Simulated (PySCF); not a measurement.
Predicted microwave data (CAM-B3LYP/def2-SVPD in PySCF (dipole) on a GFN2-xTB geometry, gas phase) for one isomer of C5H6F3P:

| Property | Result |
| --- | --- |
| Rotational constants | A = 4233, B = 510.3, C = 495.9 MHz |
| Dipole components | \|μa\| = 5.01 D, \|μb\| = 0.93 D, \|μc\| = 0.00 D |
| Inertial defect | -90.69 u·Å² |
| κ | -0.99 |

Task: Which structure is it? (One computed conformer of each.)
A. `[CH3:1][CH2:2][C:3]1=[C:4]([C:5]([F:6])([F:7])[F:8])[PH:9]1` with C1–C2–C3–C4 -1°
B. `CC1=C(C(F)(F)F)P1C`
C. `[CH3:1]/[CH:2]=[CH:3]/[P:4]=[CH:5]/[C:6]([F:7])([F:8])[F:9]` with C2–C3–P4–C5 180°
D. `CC(C)=C=PC(F)(F)F`
E. `CC#CP(C)C(F)(F)F`

Result: C. It is C/C=C/P=C/C(F)(F)F, a near-prolate asymmetric top, point group Cs. The candidates at the same level (rigid rotor, commonest isotopes):

```
            SMILES  A (MHz)  B (MHz)  C (MHz)  μa (D)  μb (D)  μc (D)  Δ (u·Å²)  point group                        rotor
 CC(C)=C=PC(F)(F)F     2466    744.5    737.6    3.84    0.14    0.00   -198.49            –                            –
C/C=C/P=C/C(F)(F)F     4233    510.3    495.9    5.01    0.93    0.00    -90.69           Cs  near-prolate asymmetric top
CCC1=C(C(F)(F)F)P1     1595     1131    759.5    3.17    0.67    0.46    -98.07            –               asymmetric top
  CC#CP(C)C(F)(F)F     2076    901.6    759.9    2.69    1.52    0.73   -138.84           C1               asymmetric top
CC1=C(C(F)(F)F)P1C     1881    991.1    807.7    2.81    1.53    1.01   -152.97           C1               asymmetric top
```

`CCC1=C(C(F)(F)F)P1` has B 122 % too high; `CC(C)=C=PC(F)(F)F` has C 49 % too high; `CC1=C(C(F)(F)F)P1C` has B 94 % too high; `CC#CP(C)C(F)(F)F` has B 77 % too high. In the right answer the mirror of this Cs structure is the ab plane, so μc vanishes by symmetry. No structure here is proved a minimum.

Time and hardware: 5 timed runs behind this (TDDFT CAM-B3LYP/def2-SVPD; inputs of 15 atoms) needed 51 s to 2.5 min of wall time each (median 66 s), on one thread of Arm Neoverse V2 (where recorded). Some hosts were shared, so the times are rough.
